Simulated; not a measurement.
The same atomization along the group F, Cl, I.

Isolated molecules relaxed with PBE0-D4/def2-TZVP; ΔE leaves out vibrations. CBS: MP2 limit from def2 TZ/QZ plus the TZ coupled-cluster correction, frozen cores. This one scheme is used for every species, atoms too. DFT in def2-TZVPP. No spin–orbit coupling; open shells (•) take unrestricted orbitals. Spin–orbit coupling would lower the free atoms: a little for C, Cl, F; strongly for I. Elements past krypton have def2 core potentials. For I outer-core shells are correlated without core-valence functions, so the limit isn't a true one: a few kJ/mol of doubt a bond, and 10 to 20 or more in all where bonds break to atoms.

```
                      reaction  CCSD(T)/CBS(def2) (kcal/mol)
  `C=C(C)F` → 3 C• + 5 H• + F•                         872.5
`C=C(C)Cl` → 3 C• + 5 H• + Cl•                             ?
  `C=C(C)I` → 3 C• + 5 H• + I•                         819.1
```

(1) Fill in the missing values. (Estimate.)

Largest T1 diagnostic: 0.011, for `C=C(C)F`.

Answers

(1) Computed: `C=C(C)Cl` → 3 C• + 5 H• + Cl•: +841.6 kcal/mol.

For atomizations the MP2-based limit and the directly extrapolated one differ by several kJ/mol either way, and by 10 to 25 for some Ge, Se and Sn compounds, so smaller differences from it don't rank the levels.

Wall-clock times of runs on species here (9 atoms): PBE0-D4/def2-TZVPP single point (3 runs), 1.3 to 2.2 s each; PBE0-D4/def2-TZVP relaxation (3 runs), 11 to 18 s each; CCSD(T)/def2-TZVPP single point (3 runs), 31 s to 1.9 min each; PBE0-D4/def2-TZVP vibrational analysis (2 runs), 53 s each. They ran on 4 threads of Arm Neoverse V1 or Arm Neoverse V2. The hosts were shared with other jobs. The program was a development build.
